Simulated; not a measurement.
Valence configurations of Es+ (all share [Rn]). All-electron calculation, scalar-relativistic Kohn-Sham, LDA (Slater exchange, Perdew-Wang correlation), spin-polarised, spherical densities, finite nucleus; open shells are filled with parallel spins first (spin-orbit coupling, left out, can overturn this in heavy ions); Fermi nuclear charge, rms radius 5.85 fm (estimated from 0.836 A^(1/3) + 0.57 fm). Program: a radial shooting solver on a logarithmic mesh with Libxc functionals. Energies are relative to 5f11 7s1; eigenvalues in eV for spin up.

5f11 7s1: E (eV) 0.000; moment (Bohr magnetons) 4; e(5f) -12.211; e(7s) -10.097
5f12: E (eV) 0.902; moment (Bohr magnetons) 2; e(5f) -7.049
5f10.5 7s1.5: E (eV) 1.114; moment (Bohr magnetons) 4; e(5f) -15.139; e(7s) -10.709
5f11 6d0.5 7s0.5: E (eV) 1.567; moment (Bohr magnetons) 4; e(5f) -11.706; e(6d) -6.667; e(7s) -9.828
5f10.5 6d0.5 7s1: E (eV) 2.109; moment (Bohr magnetons) 5; e(5f) -14.493; e(6d) -7.749; e(7s) -10.630
5f11 6d1: E (eV) 3.155; moment (Bohr magnetons) 4; e(5f) -11.236; e(6d) -6.367
5f11 7p1: E (eV) 4.606; moment (Bohr magnetons) 4; e(5f) -13.915; e(7p) -6.420
5f10 6d1 7s1: E (eV) 4.808; moment (Bohr magnetons) 6; e(5f) -16.797; e(6d) -8.470; e(7s) -11.094
5f10 6d1.5 7s0.5: E (eV) 6.139; moment (Bohr magnetons) 6; e(5f) -16.176; e(6d) -8.089; e(7s) -10.797
5f8.5 6d2 7s1.5: E (eV) 16.658; moment (Bohr magnetons) 8; e(5f) -24.688; e(6d) -10.870; e(7s) -12.406

NIST lists [Rn] 5f11 7s1 as the ground configuration; this level of theory agrees among the configurations tried. The energies are those of spherical high-spin densities, not of single terms.

Cost: 10 timed runs behind this took 0.38 to 0.41 s of wall time each (median 0.39 s), on one thread (processor not recorded).
